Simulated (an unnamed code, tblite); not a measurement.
Cost and result up the ladder for GeC3 (the lowest singlet isomer of a short search) (4 atoms). Charge 0, multiplicity 1. Geometry: PBE-D4/def2-TZVP.

```
atom    x (Å)    y (Å)    z (Å)
 Ge1  -0.6806   1.0910  -1.0638
  C2   0.5593  -0.8978   0.8811
  C3   0.6475   0.3547   0.1787
  C4  -0.5262  -0.5479   0.0040
```

The unnamed code on 4 threads of Arm Neoverse V1 on a shared host; xTB runs through tblite. Times are rough, summed over both states, and most runs start from the orbitals of an earlier one. PBE0-D4/def2-TZVP serves as the yardstick here, not as an exact answer. The other state is a quintet at its own geometry.

The xTB rows come from tblite. Correlated methods freeze 12 core orbitals; core or outer-core shells of Ge are correlated, in sets that lack core-valence functions. In CCSD on the charge 0 quintet the largest single amplitude is 0.42, so its Hartree–Fock determinant may place the open shell otherwise than the density functionals do. The structure comes from a short search, and lower isomers may exist.

Run but left out: HF/6-31G, HF/def2-TZVP, B3LYP-D4/6-31G, B3LYP-D4/def2-TZVP, r2SCAN0-D4/def2-TZVP, CAM-B3LYP-D4/def2-TZVP, LC-ωPBE/def2-TZVP, ωB97M-V/def2-TZVP, MP2/def2-TZVP (singlet: restricted singlet, unstable towards broken spin symmetry at other levels and untested here); HF/def2-TZVPP, MP2/def2-TZVPP (quintet: a determinant that CCSD turns far, T1 0.068); RPA@PBE/def2-TZVP (singlet: restricted singlet, unstable towards broken spin symmetry).

Correlated methods converge slowly with the basis.

xTB has no spin-polarisation term.

| level | functions | wall time | quintet − singlet (eV) | difference from PBE0-D4/def2-TZVP (eV) | remarks |
| --- | --- | --- | --- | --- | --- |
| GFN1-xTB | 21 | – | 4.31 | 0.46 | – |
| GFN2-xTB | 21 | – | 4.65 | 0.80 | – |
| PBE-D4/def2-TZVP (with forces) | 141 | 2.8 s | 3.74 | -0.11 | – |
| PBE0-D4/def2-TZVP | 141 | 3.7 s | 3.85 | 0.00 | – |
| r2SCAN-D4/def2-TZVP | 141 | 8.5 s | 3.51 | -0.35 | – |
| CCSD(T)/def2-TZVPP | 141 | 36 s | 4.06 | 0.21 | large T1 (0.068) (quintet) |
